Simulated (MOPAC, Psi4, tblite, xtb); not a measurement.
Intermolecular potential of CH2O ··· C3H6O (SMILES C=O and CC(C)=O). Monomers: optimised at B3LYP-D3(BJ) (def2-TZVP), held rigid. Orientation: a random orientation, not optimised. R is the distance of the centres of mass, along which the second monomer moves.

Geometry at R = 3.88 Å (first 4 atoms: monomer A):
```
14

C     -0.0058     0.0010    -0.0002
O      1.1739    -0.2080     0.0422
H     -0.7481    -0.8207    -0.0139
H     -0.4201     1.0277    -0.0281
C      0.2391     4.4940     0.7590
C     -0.3038     3.3453     1.5801
C      0.7177     2.4830     2.2883
O     -1.4899     3.1284     1.6661
H      0.8451     5.1537     1.3850
H     -0.5794     5.0557     0.3154
H      0.8952     4.1146    -0.0287
H      0.2203     1.6772     2.8226
H      1.4280     2.0682     1.5688
H      1.2961     3.0886     2.9909
```

Methods: GFN2-xTB (tblite); PM7, restricted, heats of formation (MOPAC); GFN1-xTB (xtb); SAPT0/jun-cc-pVDZ, frozen core (Psi4).

Interaction energies in kJ/mol; the last columns give the difference from SAPT0:

```csv
R / Å,GFN2-xTB,PM7,GFN1-xTB,SAPT0/jun-cc-pVDZ,GFN2-xTB − SAPT0/jun-cc-pVDZ,PM7 − SAPT0/jun-cc-pVDZ,GFN1-xTB − SAPT0/jun-cc-pVDZ
3.29,0.83,-1.10,-3.21,7.74,-6.91,-8.85,-10.95
3.51,-6.78,-8.41,-9.43,-3.32,-3.47,-5.09,-6.11
3.65,-8.74,-9.74,-10.51,-6.50,-2.24,-3.24,-4.01
3.88,-9.59,-9.70,-10.18,-8.39,-1.20,-1.31,-1.80
4.08,-9.19,-8.95,-9.12,-8.36,-0.83,-0.59,-0.76
4.27,-8.42,-8.18,-8.03,-7.75,-0.68,-0.43,-0.28
4.60,-6.87,-7.01,-6.40,-6.33,-0.54,-0.68,-0.07
4.88,-5.62,-6.14,-5.30,-5.20,-0.42,-0.94,-0.10
5.37,-3.90,-4.75,-3.84,-3.70,-0.19,-1.05,-0.13
6.06,-2.38,-3.23,-2.47,-2.41,0.03,-0.82,-0.06
7.10,-1.28,-1.87,-1.39,-1.41,0.13,-0.46,0.02
8.38,-0.71,-1.02,-0.79,-0.83,0.13,-0.18,0.04
```

GFN2-xTB is furthest from SAPT0/jun-cc-pVDZ at 3.29 (-6.91 kJ/mol, below); its mean absolute difference over the points is 1.40 kJ/mol.

PM7 is furthest from SAPT0/jun-cc-pVDZ at 3.29 (-8.85 kJ/mol, below); its mean absolute difference over the points is 1.97 kJ/mol.

GFN1-xTB is furthest from SAPT0/jun-cc-pVDZ at 3.29 (-10.95 kJ/mol, below); its mean absolute difference over the points is 2.03 kJ/mol.
